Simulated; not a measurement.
Results at the PBE0-D4/def2-TZVP geometry: HOMO energy (ωB97M-V/def2-TZVPP) -8.54 eV; HOMO energy (PBE0/def2-TZVPP) -6.51 eV; HOMO energy (PBE/def2-TZVPP) -5.57 eV.

Each molecule was computed in one conformer, which needn't be the lowest.

(1) Which molecule gave them?
A. `C=C(C)I`
B. `OC1=CNC1`
C. `CB[Te]C`
D. `C1=NCO1`

## Answers

(1) C. The others give `OC1=CNC1`: -7.97, -5.73, -4.50; `C=C(C)I`: -9.08, -6.96, -5.89; `C1=NCO1`: -10.44, -8.10, -6.70.

Wall times of runs on species here: PBE0-D4/def2-TZVP vibrational analysis (2 runs), 62 s to 2.8 min each. They ran on 2 threads of Arm Neoverse V1 or Arm Neoverse V2. Shared hosts; development build.
